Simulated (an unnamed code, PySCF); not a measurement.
Gas-phase reaction in SMILES: [NH]C1CCC1 → NC1[CH]CC1
Geometries: B3LYP-D3(BJ)/def2-TZVP minima from the unnamed code, one conformer each, not searched for the lowest. Frequencies are from the unnamed code or PySCF.

Wanted: isomerisation energy (enthalpy at 298 K, with B3LYP-D3(BJ) rigid-rotor harmonic-oscillator terms), in kcal/mol. Valence correlation only, unless marked. Open shells are spin-unrestricted. Spin-orbit coupling is left out. No relativistic terms. CBS marks a two-point X^-3 extrapolation of the correlation energy; Hartree-Fock from the larger set. [CCSD(T)-MP2]/basis is that difference in the basis named.

```tsv
level	program	isomerisation energy (kcal/mol)	minus last row
HF/6-31G*	unnamed code	9.4	7.2
HF/cc-pVTZ	unnamed code	6.8	4.6
HF/cc-pVQZ	unnamed code	6.6	4.4
BLYP/def2-TZVPD	unnamed code	3.0	0.8
B3LYP-D3(BJ)/def2-TZVPD	unnamed code + dftd3	3.1	0.9
PBE0-D3(BJ)/def2-TZVPD	unnamed code + dftd3	2.2	0.0
PBE0/def2-TZVPD	unnamed code	2.1	-0.1
TPSSh-D4/def2-TZVPD	PySCF + dftd4	3.9	1.7
r2SCAN0/def2-TZVPD	unnamed code	2.6	0.4
HSE06/def2-TZVPD	unnamed code	2.1	-0.1
LC-wPBE/def2-TZVPD	unnamed code	1.3	-0.9
wB97X-V/def2-TZVPD	unnamed code	3.4	1.2
B2GP-PLYP-D3(BJ)/def2-TZVPD	unnamed code + dftd3	2.7	0.5
B2GP-PLYP-D4/def2-TZVPD	unnamed code + dftd4	2.6	0.4
MP2/6-31G*	unnamed code	5.1	2.9
RI-MP2/cc-pVTZ	unnamed code	1.4	-0.8
SCS-MP2/6-31G	unnamed code	4.9	2.7
CCSD/cc-pVDZ	unnamed code	5.6	3.4
CCSD(T)/STO-3G	unnamed code	21.3	19.1
CCSD(T)/6-31G*	unnamed code	7.2	5.0
RI-MP2/CBS(cc-pVTZ,cc-pVQZ)+[CCSD(T)-MP2]/cc-pVTZ	unnamed code	2.2	0.0
```
